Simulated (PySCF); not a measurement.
Calculation: PBE-D3(BJ)/def2-TZVP // B3LYP-D3(BJ)/def2-TZVP run with PySCF.

```python
import json, numpy as np
from pyscf import gto, dft
from fastk import lowrank_exchange
atoms = """
C     -1.070810    -0.259690     0.962410
C     -0.038980    -0.228100     0.344730
Se     1.552450    -0.324730    -0.563240
H     -1.984190    -0.274610     1.505110
H      1.541530     1.087120    -0.990450
"""
def scf(charge, spin, dm0=None):
    mol = gto.M(atom=atoms, basis='def2-tzvp', ecp={}, charge=charge, spin=spin, verbose=4, max_memory=1540)
    mf = dft.KS(mol, xc='pbe').density_fit(auxbasis="def2-universal-jkfit")
    mf.disp = 'd3bj'
    mf.grids.level = 3
    mf.conv_tol = 1e-8
    mf.max_cycle = 60
    mf.kernel(dm0)
    if not mf.converged:
        mf = mf.newton().run(mf.mo_coeff, mf.mo_occ).undo_soscf()
    return mf
mf = scf(0, 0)
lowrank_exchange(mf)  # same exchange matrices as the stock routine, built faster for response steps
e, occ = np.ravel(mf.mo_energy), np.ravel(mf.mo_occ)
ev = 27.211386245988
occupied, empty = np.sort(e[occ > 0]) * ev, np.sort(e[occ == 0]) * ev
print("highest occupied levels (eV):", np.round(occupied[-6:], 3))
print("lowest empty levels (eV):", np.round(empty[:6], 3))
res = dict(converged=bool(mf.converged), energy=mf.e_tot, dispersion=float(mf.get_dispersion()) if mf.do_disp() else 0.0, nlc=bool(mf.do_nlc()), nao=mf.mol.nao, cycles=mf.cycles,
           occupied=occupied[-8:].tolist(), empty=empty[:8].tolist(), dipole=mf.dip_moment().tolist(), s2=float(mf.spin_square()[0]),
           mulliken=mf.mulliken_pop(verbose=3)[1].tolist(), meta_lowdin=mf.mulliken_meta(verbose=3)[1].tolist())
mf.grids = dft.gen_grid.Grids(mf.mol).set(level=1).build()  # coarser grid for the response steps
for singlet, n in ((True, 6), (False, 3)):
    td = mf.TDA(); td.singlet = singlet; td.nstates = n; td.conv_tol = 1e-4; td.kernel(); td.analyze(verbose=3)
    res["singlets" if singlet else "triplets"] = dict(e=(td.e * ev).tolist(), converged=np.ravel(td.converged).tolist(), f=td.oscillator_strength().tolist() if singlet else None)
dm = mf.make_rdm1()
res["vertical"] = []
for charge, spin in [(1, 1)]:
    ion = scf(charge, spin, np.array([dm / 2, dm / 2]) if dm.ndim == 2 else dm.sum(0))
    res["vertical"].append(dict(charge=charge, spin=spin, energy=ion.e_tot, converged=bool(ion.converged), s2=float(ion.spin_square()[0]), homo=float(np.ravel(ion.mo_energy)[np.ravel(ion.mo_occ) > 0].max() * ev)))
json.dump(res, open("result.json", "w"))
```

Output (fastk is a local helper that only speeds up exchange builds; the second block of atomic charges is the meta-Löwdin one):

```
nuclear repulsion = 133.527077679474
number of shells = 46
number of NR pGTOs = 211
number of NR cGTOs = 122
basis = def2-tzvp
ecp = {}

******** <class 'pyscf.df.df_jk.DFRKS'> ********
method = DFRKS
initial guess = minao
damping factor = 0
level_shift factor = 0
DIIS = <class 'pyscf.scf.diis.CDIIS'>
diis_start_cycle = 1
diis_space = 8
diis_damp = 0
SCF conv_tol = 1e-08
SCF conv_tol_grad = None
SCF max_cycles = 60
direct_scf = False
XC library pyscf.dft.libxc version 7.1.2
    S. Lehtola, C. Steigemann, M. J. T. Oliveira, and M. A. L. Marques,  SoftwareX 7, 1–5 (2018)
XC functionals = pbe
    J. P. Perdew, K. Burke, and M. Ernzerhof,  Phys. Rev. Lett. 77, 3865 (1996)
    J. P. Perdew, K. Burke, and M. Ernzerhof,  Phys. Rev. Lett. 78, 1396 (1997)
    J. P. Perdew, K. Burke, and M. Ernzerhof,  Phys. Rev. Lett. 77, 3865 (1996)
    J. P. Perdew, K. Burke, and M. Ernzerhof,  Phys. Rev. Lett. 78, 1396 (1997)
radial grids:
    Treutler-Ahlrichs [JCP 102, 346 (1995); DOI:10.1063/1.469408] (M4) radial grids

becke partition: Becke, JCP 88, 2547 (1988); DOI:10.1063/1.454033
grids dens level: 3
symmetrized grids: False
small_rho_cutoff = 0
Initial guess from minao.
tot grids = 68280
Calc dispersion correction with DFTD3.
Parameters: xc=pbe, version=d3bj, atm=False
init E= -2477.84495708913
  HOMO = -0.252306749884635  LUMO = -0.0836000341786765  gap/eV = 4.59074
cycle= 1 E= -2478.38816027672  delta_E= -0.543  |g|= 0.606  |ddm|= 2.62
  HOMO = -0.141774251567638  LUMO = -0.0509130866104321  gap/eV = 2.47246
cycle= 2 E= -2478.25851705839  delta_E= 0.13  |g|= 0.875  |ddm|= 1.39
  HOMO = -0.203883137562269  LUMO = -0.0510535904212688  gap/eV = 4.15870
cycle= 3 E= -2478.43466106668  delta_E= -0.176  |g|= 0.226  |ddm|= 1.13
  HOMO = -0.211634167374285  LUMO = -0.054472565550995  gap/eV = 4.27659
cycle= 4 E= -2478.44687236827  delta_E= -0.0122  |g|= 0.139  |ddm|= 0.259
  HOMO = -0.210582674540987  LUMO = -0.0524055698657335  gap/eV = 4.30422
cycle= 5 E= -2478.45132890811  delta_E= -0.00446  |g|= 0.0362  |ddm|= 0.0993
  HOMO = -0.210074941645278  LUMO = -0.0523961226960417  gap/eV = 4.29066
cycle= 6 E= -2478.45168672692  delta_E= -0.000358  |g|= 0.00485  |ddm|= 0.0379
  HOMO = -0.210206665598314  LUMO = -0.0524127134636991  gap/eV = 4.29379
cycle= 7 E= -2478.45169301887  delta_E= -6.29e-06  |g|= 0.000617  |ddm|= 0.00621
  HOMO = -0.210150020472117  LUMO = -0.0523817922449616  gap/eV = 4.29309
cycle= 8 E= -2478.45169308827  delta_E= -6.94e-08  |g|= 0.000261  |ddm|= 0.000838
  HOMO = -0.210171981510406  LUMO = -0.0523914132158581  gap/eV = 4.29343
cycle= 9 E= -2478.45169310752  delta_E= -1.93e-08  |g|= 4.41e-05  |ddm|= 0.00034
  HOMO = -0.210170169133491  LUMO = -0.0523918447089109  gap/eV = 4.29337
cycle= 10 E= -2478.45169310825  delta_E= -7.22e-10  |g|= 7.27e-06  |ddm|= 6.59e-05
  HOMO = -0.210169549179405  LUMO = -0.0523911131992953  gap/eV = 4.29337
Extra cycle  E= -2478.45169310821  delta_E= 3.18e-11  |g|= 1.25e-05  |ddm|= 1.88e-05
converged SCF energy = -2478.45169310821
highest occupied levels (eV): [-13.281 -11.378  -9.563  -8.006  -7.095  -5.719]
lowest empty levels (eV): [-1.426 -0.461  0.015  0.067  1.647  2.908]
Calc dispersion correction with DFTD3.
Parameters: xc=pbe, version=d3bj, atm=False
Dipole moment(X, Y, Z, Debye):  0.08777,  0.53522, -0.21614
 ** Mulliken atomic charges  **
charge of    0C =     -0.20253
charge of    1C =     -0.10227
charge of    2Se =      0.01688
charge of    3H =      0.16301
charge of    4H =      0.12491
 ** Mulliken atomic charges  **
charge of    0C =     -0.20024
charge of    1C =     -0.19528
charge of    2Se =      0.13759
charge of    3H =      0.17565
charge of    4H =      0.08228
tot grids = 22640

******** <class 'pyscf.tdscf.rks.TDA'> for <class 'pyscf.df.df_jk.DFRKS'> ********
nstates = 6 singlet
deg_eia_thresh = 1.000e-03
wfnsym = None
conv_tol = 0.0001
eigh lindep = 1e-12
eigh level_shift = 0
eigh max_cycle = 100

Excitation energies (eV)
[4.41174881 5.54841193 5.85444797 5.90175896 6.6794564  6.68603752]

** Singlet excitation energies and oscillator strengths **
Excited State   1:      4.41175 eV    281.03 nm  f=0.0000
Excited State   2:      5.54841 eV    223.46 nm  f=0.0013
Excited State   3:      5.85445 eV    211.78 nm  f=0.0021
Excited State   4:      5.90176 eV    210.08 nm  f=0.0060
Excited State   5:      6.67946 eV    185.62 nm  f=0.1755
Excited State   6:      6.68604 eV    185.44 nm  f=0.0006

******** <class 'pyscf.tdscf.rks.TDA'> for <class 'pyscf.df.df_jk.DFRKS'> ********
nstates = 3 triplet
deg_eia_thresh = 1.000e-03
wfnsym = None
conv_tol = 0.0001
eigh lindep = 1e-12
eigh level_shift = 0
eigh max_cycle = 100

Excitation energies (eV)
[4.04409289 4.94485257 4.95178065]

** Triplet excitation energies and oscillator strengths **
Excited State   1:      4.04409 eV    306.58 nm  f=0.0000
Excited State   2:      4.94485 eV    250.73 nm  f=0.0000
Excited State   3:      4.95178 eV    250.38 nm  f=0.0000

nuclear repulsion = 133.527077679474
number of shells = 46
number of NR pGTOs = 211
number of NR cGTOs = 122
basis = def2-tzvp
ecp = {}

******** <class 'pyscf.df.df_jk.DFUKS'> ********
method = DFUKS
initial guess = minao
damping factor = 0
level_shift factor = 0
DIIS = <class 'pyscf.scf.diis.CDIIS'>
diis_start_cycle = 1
diis_space = 8
diis_damp = 0
SCF conv_tol = 1e-08
SCF conv_tol_grad = None
SCF max_cycles = 60
direct_scf = False
number electrons alpha = 24  beta = 23
XC library pyscf.dft.libxc version 7.1.2
    S. Lehtola, C. Steigemann, M. J. T. Oliveira, and M. A. L. Marques,  SoftwareX 7, 1–5 (2018)
XC functionals = pbe
    J. P. Perdew, K. Burke, and M. Ernzerhof,  Phys. Rev. Lett. 77, 3865 (1996)
    J. P. Perdew, K. Burke, and M. Ernzerhof,  Phys. Rev. Lett. 78, 1396 (1997)
    J. P. Perdew, K. Burke, and M. Ernzerhof,  Phys. Rev. Lett. 77, 3865 (1996)
    J. P. Perdew, K. Burke, and M. Ernzerhof,  Phys. Rev. Lett. 78, 1396 (1997)
radial grids:
    Treutler-Ahlrichs [JCP 102, 346 (1995); DOI:10.1063/1.469408] (M4) radial grids

becke partition: Becke, JCP 88, 2547 (1988); DOI:10.1063/1.454033
grids dens level: 3
symmetrized grids: False
small_rho_cutoff = 0
tot grids = 68280
Calc dispersion correction with DFTD3.
Parameters: xc=pbe, version=d3bj, atm=False
init E= -2478.45169310821
  alpha nocc = 24  HOMO = -0.210169732268159  LUMO = -0.0523912322504643
  beta  nocc = 23  HOMO = -0.26071949238079  LUMO = -0.210169732268152

WARN: HOMO -0.210169732268159 >= LUMO -0.210169732268152

cycle= 1 E= -2478.09742764907  delta_E= 0.354  |g|= 0.182  |ddm|= 0.568
  alpha nocc = 24  HOMO = -0.534495181640569  LUMO = -0.323024941980002
  beta  nocc = 23  HOMO = -0.548283450027753  LUMO = -0.50083703101928
  HOMO = -0.534495181641  LUMO = -0.500837031019  gap/eV = 0.91588
cycle= 2 E= -2478.1044207582  delta_E= -0.00699  |g|= 0.203  |ddm|= 0.567
  alpha nocc = 24  HOMO = -0.494004948435041  LUMO = -0.289254552392961
  beta  nocc = 23  HOMO = -0.512265199492571  LUMO = -0.457666779118007
  HOMO = -0.494004948435  LUMO = -0.457666779118  gap/eV = 0.98881
cycle= 3 E= -2478.12062956169  delta_E= -0.0162  |g|= 0.0782  |ddm|= 0.218
  alpha nocc = 24  HOMO = -0.488133745008349  LUMO = -0.286393967581667
  beta  nocc = 23  HOMO = -0.504104548800591  LUMO = -0.451487711410696
  HOMO = -0.488133745008  LUMO = -0.451487711411  gap/eV = 0.99719
cycle= 4 E= -2478.12176938609  delta_E= -0.00114  |g|= 0.0543  |ddm|= 0.0738
  alpha nocc = 24  HOMO = -0.485832602583493  LUMO = -0.282558556829311
  beta  nocc = 23  HOMO = -0.504189995858489  LUMO = -0.447558795601807
  HOMO = -0.485832602583  LUMO = -0.447558795602  gap/eV = 1.04148
cycle= 5 E= -2478.12343006584  delta_E= -0.00166  |g|= 0.0149  |ddm|= 0.0511
  alpha nocc = 24  HOMO = -0.485542389106577  LUMO = -0.282463472408764
  beta  nocc = 23  HOMO = -0.501529670165898  LUMO = -0.446925096730396
  HOMO = -0.485542389107  LUMO = -0.44692509673  gap/eV = 1.05083
cycle= 6 E= -2478.1235267281  delta_E= -9.67e-05  |g|= 0.0123  |ddm|= 0.024
  alpha nocc = 24  HOMO = -0.485821280087913  LUMO = -0.282628655647549
  beta  nocc = 23  HOMO = -0.502633451095928  LUMO = -0.446775562128849
  HOMO = -0.485821280088  LUMO = -0.446775562129  gap/eV = 1.06249
cycle= 7 E= -2478.12361557173  delta_E= -8.88e-05  |g|= 0.00161  |ddm|= 0.0111
  alpha nocc = 24  HOMO = -0.48600384795274  LUMO = -0.282672863523786
  beta  nocc = 23  HOMO = -0.502590418675219  LUMO = -0.446754480147288
  HOMO = -0.486003847953  LUMO = -0.446754480147  gap/eV = 1.06803
cycle= 8 E= -2478.1236179635  delta_E= -2.39e-06  |g|= 0.000858  |ddm|= 0.00267
  alpha nocc = 24  HOMO = -0.486074254743242  LUMO = -0.282715668364251
  beta  nocc = 23  HOMO = -0.502661792563298  LUMO = -0.44671972860764
  HOMO = -0.486074254743  LUMO = -0.446719728608  gap/eV = 1.07089
cycle= 9 E= -2478.12361881421  delta_E= -8.51e-07  |g|= 0.00021  |ddm|= 0.0015
  alpha nocc = 24  HOMO = -0.48608194462018  LUMO = -0.282703323612882
  beta  nocc = 23  HOMO = -0.502638986423175  LUMO = -0.446709318482839
  HOMO = -0.48608194462  LUMO = -0.446709318483  gap/eV = 1.07138
cycle= 10 E= -2478.12361890277  delta_E= -8.86e-08  |g|= 7.38e-05  |ddm|= 0.000557
  alpha nocc = 24  HOMO = -0.48607904007434  LUMO = -0.282701416808067
  beta  nocc = 23  HOMO = -0.502640723983561  LUMO = -0.446708343275475
  HOMO = -0.486079040074  LUMO = -0.446708343275  gap/eV = 1.07133
cycle= 11 E= -2478.12361891012  delta_E= -7.35e-09  |g|= 2.85e-05  |ddm|= 0.000144
  alpha nocc = 24  HOMO = -0.486086260756011  LUMO = -0.282705730895739
  beta  nocc = 23  HOMO = -0.502652223465883  LUMO = -0.446715780780718
  HOMO = -0.486086260756  LUMO = -0.446715780781  gap/eV = 1.07133
Extra cycle  E= -2478.12361890911  delta_E= 1.01e-09  |g|= 5.3e-05  |ddm|= 6.7e-05
converged SCF energy = -2478.12361890911  <S^2> = 0.7555266  2S+1 = 2.005519
```

Cost: about 40 core-seconds (a rough figure).
